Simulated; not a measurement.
Nudged elastic band run: H$_{2}$Pd$_{12}$S

input.yaml

```yaml
crystal:
  lattice:
    - [5.501291, 0.0, 0.0]
    - [2.750645, 4.764258, 0.0]
    - [0.0, 0.0, 16.491785]
  atoms:
    - { symbol: Pd, position: [0.1666667, 0.1666667, 0.0606362] }
    - { symbol: Pd, position: [0.6666667, 0.1666667, 0.0606362] }
    - { symbol: Pd, position: [0.1666667, 0.6666667, 0.0606362] }
    - { symbol: Pd, position: [0.6666667, 0.6666667, 0.0606362] }
    - { symbol: Pd, position: [-0.1684778, 0.33660886, 0.19921142] }
    - { symbol: Pd, position: [0.33162606, 0.33736619, 0.19885194] }
    - { symbol: Pd, position: [-0.16735424, 0.83591269, 0.20094743] }
    - { symbol: Pd, position: [0.33087426, 0.83815956, 0.19804579] }
    - { symbol: Pd, position: [-0.00404488, 0.00820728, 0.34003642] }
    - { symbol: Pd, position: [0.4966328, 0.00994008, 0.33633519] }
    - { symbol: Pd, position: [-0.00625492, 0.5136548, 0.34111621] }
    - { symbol: Pd, position: [0.49368107, 0.51161702, 0.33570829] }
    - { symbol: S, position: [0.01538928, 0.37554942, 0.47456603] }
    - { symbol: H, position: [-0.02246267, 0.14306944, 0.4437133] }
    - { symbol: H, position: [0.30005637, 0.19691663, 0.47873043] }
basis:
  ecutwfc: 420.0
kpoints:
  mp_grid: { grid: [4, 4, 1] }
hamiltonian:
  xc: pbe
  dispersion: d3bj
  pseudopotentials: { kind: paw, paw: { folder: soft_1 } }
scf:
  occupations: { method: gaussian, width: 0.1 }
  lower_state_search: "off"
neb:
  images: 5
  f_tol: 0.05
  initial_path: idpp
  max_iterations: 29
  optimiser: lbfgs
  constraints: [{ sites: [0, 1, 2, 3] }]
  final_atoms:
    - { symbol: Pd, position: [0.16666668, 0.16666665, 0.06063625] }
    - { symbol: Pd, position: [0.66666666, 0.16666665, 0.06063625] }
    - { symbol: Pd, position: [0.16666674, 0.6666666, 0.06063625] }
    - { symbol: Pd, position: [0.66666671, 0.6666666, 0.06063625] }
    - { symbol: Pd, position: [-0.16567384, 0.33154373, 0.20102596] }
    - { symbol: Pd, position: [0.33238824, 0.33489981, 0.19839727] }
    - { symbol: Pd, position: [-0.16509408, 0.83337155, 0.19874914] }
    - { symbol: Pd, position: [0.33321569, 0.83463673, 0.19921641] }
    - { symbol: Pd, position: [-0.01299752, 0.00930736, 0.34411216] }
    - { symbol: Pd, position: [0.49351122, 0.01168642, 0.33638652] }
    - { symbol: Pd, position: [-0.00981764, 0.50040152, 0.33799473] }
    - { symbol: Pd, position: [0.49288118, 0.50333569, 0.33779126] }
    - { symbol: S, position: [-0.08036049, 0.77114157, 0.45131289] }
    - { symbol: H, position: [0.34440939, 0.84053754, 0.38493467] }
    - { symbol: H, position: [0.19096007, 0.63490893, 0.47955673] }
  order_check: true
```

Launched with:

```bash
$ dft run input.yaml --threads 4 --pin off --max-ram 10240MiB --backend cpu --events-out ev --progress --plain --runs-dir out
```

Output, in part (warnings, iteration lines):

```
NEB end point (image 0): max|allowed force component| = 1.464e-2 eV/Å (the criterion of neb.relax_end_points is 1.000e-2)
NEB end point (image 6): max|allowed force component| = 7.043e-3 eV/Å (the criterion of neb.relax_end_points is 1.000e-2)
NEB iter   1: max|band force component| = 2.668e0 eV/Å  barrier→ = 2.1477 eV  barrier← = 2.8870 eV  Δτ_max = 0.0404 Å  (100 SCF iters)
NEB iter   2: max|band force component| = 2.739e0 eV/Å  barrier→ = 2.0094 eV  barrier← = 2.7487 eV  Δτ_max = 0.0412 Å  (42 SCF iters)
NEB iter   3: max|band force component| = 2.930e0 eV/Å  barrier→ = 1.9031 eV  barrier← = 2.6424 eV  Δτ_max = 0.0436 Å  (42 SCF iters)
NEB iter   4: max|band force component| = 2.916e0 eV/Å  barrier→ = 1.8062 eV  barrier← = 2.5455 eV  Δτ_max = 0.2000 Å  (42 SCF iters)
NEB iter   5: max|band force component| = 3.291e0 eV/Å  barrier→ = 1.3774 eV  barrier← = 2.1167 eV  Δτ_max = 0.0490 Å  (48 SCF iters)
NEB iter   6: max|band force component| = 1.763e0 eV/Å  barrier→ = 1.2880 eV  barrier← = 2.0273 eV  Δτ_max = 0.1068 Å  (40 SCF iters)
NEB iter   7: max|band force component| = 1.604e0 eV/Å  barrier→ = 1.0153 eV  barrier← = 1.7546 eV  Δτ_max = 0.2000 Å  (43 SCF iters)
NEB iter   8: max|band force component| = 2.597e0 eV/Å  barrier→ = 0.5611 eV  barrier← = 1.3003 eV  Δτ_max = 0.0482 Å  (46 SCF iters)
NEB iter   9: max|band force component| = 1.911e0 eV/Å  barrier→ = 0.5340 eV  barrier← = 1.2733 eV  Δτ_max = 0.0893 Å  (38 SCF iters)
NEB iter  10: max|band force component| = 1.091e0 eV/Å  barrier→ = 0.4820 eV  barrier← = 1.2213 eV  Δτ_max = 0.0335 Å  (41 SCF iters)
NEB iter  11: max|band force component| = 7.144e-1 eV/Å  barrier→ = 0.4548 eV  barrier← = 1.1941 eV  Δτ_max = 0.1651 Å  (38 SCF iters)
NEB iter  12: max|band force component| = 5.759e-1 eV/Å  barrier→ = 0.3505 eV  barrier← = 1.0898 eV  Δτ_max = 0.2000 Å  (43 SCF iters)
NEB iter  13: max|band force component| = 1.329e0 eV/Å  barrier→ = 0.2183 eV  barrier← = 0.9576 eV  Δτ_max = 0.0241 Å  (46 SCF iters)
NEB iter  14: max|band force component| = 5.122e-1 eV/Å  barrier→ = 0.2123 eV  barrier← = 0.9516 eV  Δτ_max = 0.0204 Å  (31 SCF iters)
NEB iter  15: max|band force component| = 6.986e-1 eV/Å  barrier→ = 0.1996 eV  barrier← = 0.9389 eV  CI = image 4  Δτ_max = 0.0109 Å  (33 SCF iters)
NEB iter  16: max|band force component| = 7.560e-1 eV/Å  barrier→ = 0.2060 eV  barrier← = 0.9453 eV  CI = image 4  Δτ_max = 0.0117 Å  (27 SCF iters)
NEB iter  17: max|band force component| = 8.054e-1 eV/Å  barrier→ = 0.2144 eV  barrier← = 0.9537 eV  CI = image 4  Δτ_max = 0.0126 Å  (27 SCF iters)
NEB iter  18: max|band force component| = 8.465e-1 eV/Å  barrier→ = 0.2242 eV  barrier← = 0.9634 eV  CI = image 4  Δτ_max = 0.0132 Å  (26 SCF iters)
NEB iter  19: max|band force component| = 8.798e-1 eV/Å  barrier→ = 0.2346 eV  barrier← = 0.9739 eV  CI = image 4  Δτ_max = 0.0139 Å  (25 SCF iters)
NEB iter  20: max|band force component| = 9.062e-1 eV/Å  barrier→ = 0.2455 eV  barrier← = 0.9848 eV  CI = image 4  Δτ_max = 0.0144 Å  (24 SCF iters)
NEB iter  21: max|band force component| = 9.264e-1 eV/Å  barrier→ = 0.2564 eV  barrier← = 0.9957 eV  CI = image 4  Δτ_max = 0.0148 Å  (25 SCF iters)
NEB iter  22: max|band force component| = 9.415e-1 eV/Å  barrier→ = 0.2671 eV  barrier← = 1.0064 eV  CI = image 4  Δτ_max = 0.0150 Å  (24 SCF iters)
NEB iter  23: max|band force component| = 9.522e-1 eV/Å  barrier→ = 0.2775 eV  barrier← = 1.0168 eV  CI = image 4  Δτ_max = 0.0152 Å  (26 SCF iters)
NEB iter  24: max|band force component| = 9.591e-1 eV/Å  barrier→ = 0.2874 eV  barrier← = 1.0267 eV  CI = image 4  Δτ_max = 0.0152 Å  (25 SCF iters)
NEB iter  25: max|band force component| = 9.629e-1 eV/Å  barrier→ = 0.2968 eV  barrier← = 1.0361 eV  CI = image 4  Δτ_max = 0.0152 Å  (26 SCF iters)
NEB iter  26: max|band force component| = 9.639e-1 eV/Å  barrier→ = 0.3056 eV  barrier← = 1.0449 eV  CI = image 4  Δτ_max = 0.0151 Å  (26 SCF iters)
NEB iter  27: max|band force component| = 9.626e-1 eV/Å  barrier→ = 0.3138 eV  barrier← = 1.0531 eV  CI = image 4  Δτ_max = 0.0152 Å  (27 SCF iters)
NEB iter  28: max|band force component| = 9.591e-1 eV/Å  barrier→ = 0.3213 eV  barrier← = 1.0606 eV  CI = image 4  Δτ_max = 0.0154 Å  (26 SCF iters)
NEB iter  29: max|band force component| = 9.685e-1 eV/Å  barrier→ = 0.3281 eV  barrier← = 1.0674 eV  CI = image 4  Δτ_max = 0.0157 Å  (27 SCF iters)
Error: NEB band did not converge after 29 iterations: max|band force component| = 9.68e-1 eV/Å (threshold 5.0e-2); raise `neb.max_iterations` in a new run, which can start from the last band evaluated (`neb.initial_path`, with `crystal.atoms` and `neb.final_atoms` set to its first and last images), …
```

The run ended unconverged. The band didn't meet its force threshold, so its energies are provisional: the largest band force was still 0.97 eV/Å, and over the last iterations the top moved between 0.31 and 0.33 eV. Neighbouring images lie up to 1.7 Å apart, so the band is torn or far too coarse. Limits of this set-up: coarse k mesh, thin slab, slab without dipole correction.

Final band (atoms are numbered from 1 in the order of the input):

| image | path coordinate (Å) | energy (eV) | S13–H14 (Å) | Pd9–S13 (Å) | Pd10–S13 (Å) |
| --- | --- | --- | --- | --- | --- |
| 0 | 0.00 | 0.00 | 1.48 | 3.04 | 3.31 |
| 1 | 1.52 | 0.07 | 1.37 | 3.47 | 3.49 |
| 2 | 3.05 | 0.07 | 1.37 | 3.57 | 3.60 |
| 3 | 4.56 | 0.09 | 1.36 | 3.66 | 3.49 |
| 4 | 5.95 | 0.33 | 2.56 | 3.02 | 2.87 |
| 5 | 7.60 | -0.18 | 2.52 | 2.42 | 2.71 |
| 6 | 9.10 | -0.74 | 2.77 | 2.34 | 2.78 |

Time of the run: 48 min on 4 threads of Arm Neoverse V2, with other jobs on the host, peak memory 3.6 GiB.
